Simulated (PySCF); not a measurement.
Ga(H)2(F)(AsH3) (AsFGaH₅), SMILES [AsH3].[F][GaH2] (of its parts, which are bonded in the computed structure), neutral, multiplicity 1.

The structure is a stationary point at B3LYP-D3(BJ)/def2-SVP. The structure was generated by enumeration; whether it is a known compound was not checked.

Calculation: PBE/def2-TZVPD in PySCF.

Isolated molecule, no solvent.

Computed frontier levels, gap, dipole moment and polarisability:
```yaml
highest_occupied_level: -6.93 eV
lowest_empty_level: -1.44 eV
orbital_gap: 5.49 eV
dipole_moment: 3.62 D
quadrupole, principal values (traceless, Buckingham form, about the centre of nuclear charge): -5.72, -0.40, 6.12 D·Å
mean_static_polarisability: 70.7 bohr³ (10.48 Å³)
polarisability_principal_values: 61.1, 64.8, 86.2 bohr³
```
